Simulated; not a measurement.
Two isomers of C3H7BO: A = `B/C(O)=C/C`, B = `B/C=C/CO`.

Isolated molecules relaxed with PBE0-D4/def2-TZVP; ΔE leaves out vibrations. CBS: MP2 limit from def2 TZ/QZ plus the TZ coupled-cluster correction, frozen cores. Double bonds are as drawn, so ΔE can hold a change between cis and trans. DFT in def2-TZVPP. B3LYP here is the variant with VWN-RPA as its local correlation; programs differ in this. Each species was taken in one conformer, which may not be the lowest.

A:

```xyz
12

B     1.479   -1.371   -0.310
C     0.638   -0.115   -0.125
O     1.182    1.141   -0.207
C    -0.685   -0.223    0.128
C    -1.623    0.907    0.329
H     0.962   -2.444   -0.231
H     2.657   -1.287   -0.534
H     2.120    1.046   -0.391
H    -1.078   -1.231    0.185
H    -1.120    1.868    0.245
H    -2.436    0.867   -0.404
H    -2.096    0.842    1.315
```

B:

Z-matrix (Å, degrees):
```
C
O 1 1.412
C 1 1.491 2 112.3
H 1 1.098 2 111.9 3 -124.7
H 1 1.096 2 105.6 3 118.8
H 2 0.961 1 108.2 3 60.9
C 3 1.343 1 125.7 2 -134.7
H 3 1.090 1 114.9 2 45.2
B 7 1.530 3 120.9 1 -178.3
H 7 1.090 3 117.3 1 0.5
H 9 1.199 7 118.8 3 -3.7
H 9 1.197 7 121.9 3 176.3
```

(1) Which is lower in electronic energy at CCSD(T)/CBS, and by how much? (Estimate.)

(2) Give E(B) − E(A) in kJ/mol with CCSD(T)/def2-TZVPP, MP2/def2-TZVPP, B2PLYP, B3LYP-D4, ωB97M-V, r2SCAN-D4, B3LYP. (An estimate is asked.)

Largest T1 diagnostic: 0.012.

## Answers

(1) The program gave: A, by 34.7 kJ/mol.

(2) The calculation gave: CCSD(T)/def2-TZVPP 34.0, MP2/def2-TZVPP 35.8, B2PLYP 36.6, B3LYP-D4 39.6, ωB97M-V 37.1, r2SCAN-D4 45.6, B3LYP 37.9. None reverses the order clearly.

In def2-TZVPP, CCSD(T) changes the Hartree–Fock value by +13.8 kJ/mol (the triples alone add +3.2 kJ/mol) and MP2 changes it by +15.7 kJ/mol. From PBE to PBE0 (25 % exact exchange), in def2-TZVPP and without D4, E(B) − E(A) moves by −5.0 kJ/mol.

Wall-clock times of runs on species here (12 atoms): PBE0-D4/def2-TZVPP single point (2 runs), 2 to 2.7 s each; B3LYP-D4/def2-TZVPP single point (2 runs), 3.1 to 4.4 s each; B97M-V/def2-TZVPP single point, 7 s; wB97M-V/def2-TZVPP single point (2 runs), 8 to 11 s each; PBE0-D4/def2-TZVP vibrational analysis, 1.9 min; CCSD(T)/def2-TZVPP single point (2 runs), 1.9 to 2.7 min each. They ran on 4 threads of Arm Neoverse V1 (where recorded). Some hosts were shared, so the times are rough. The program was a development build.
